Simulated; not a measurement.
Values are calculated unless marked as measured or tabulated.
Species: At69+. Configuration: [Ne] 3s2 3p4 (the NIST ground configuration). Level of theory: non-relativistic Kohn-Sham, PBE, spin-polarised, spherical densities, point nucleus; open shells are filled with parallel spins first (spin-orbit coupling, left out, can overturn this in heavy ions); relativity is left out, which matters for an element this heavy (a radial shooting solver on a logarithmic mesh with Libxc functionals).

Radial electron density D(r) = 4 pi r^2 rho(r):

r (bohr),D(r) (e/bohr),spin D(r)
0.001952,15.18,0.000942
0.002183,18.26,0.00153
0.002422,21.59,0.00236
0.002709,25.72,0.00372
0.00303,30.48,0.00581
0.003362,35.47,0.00871
0.003761,41.47,0.0134
0.004173,47.62,0.0198
0.004668,54.80,0.0299
0.005179,61.89,0.0437
0.005793,69.82,0.0652
0.006479,77.85,0.0965
0.00719,85.12,0.138
0.008042,92.42,0.201
0.008923,98.39,0.283
0.009981,103.6,0.404
0.01107,106.9,0.557
0.01239,108.8,0.776
0.01385,108.8,1.07
0.01537,107.2,1.41
0.0172,104.3,1.87
0.01908,101.2,2.39
0.02134,98.40,3.04
0.02368,97.17,3.70
0.02649,98.26,4.43
0.02963,102.4,5.10
0.03287,108.9,5.58
0.03677,117.7,5.82
0.0408,126.1,5.67
0.04563,132.9,5.05
0.05063,135.0,4.04
0.05664,130.8,2.63
0.06335,119.5,1.18
0.07029,103.8,0.209
0.07862,84.36,0.0626
0.08724,67.40,1.11
0.09758,53.91,3.63
0.1083,47.51,6.96
0.1211,46.54,10.9
0.1355,48.66,14.0
0.1503,49.78,15.5
0.1681,47.09,14.9
0.1865,40.28,12.7
0.2086,29.87,9.31
0.2315,19.80,6.09
0.259,10.88,3.30
0.2896,5.018,1.51
0.3214,2.062,0.613
0.3595,0.6459,0.191
0.3989,0.1788,0.0525
0.4461,0.03507,0.0103
0.495,0.006007,0.00176
0.5537,0.0006654,0.000194

D(r) has 3 maxima, at r = 0.0131, 0.0502, 0.149 bohr, and minima at 0.0241, 0.116 bohr, inside which lie 2.01, 10.52 electrons.

Timing: the run behind this needed 0.14 s (wall time) on one thread (processor not recorded).
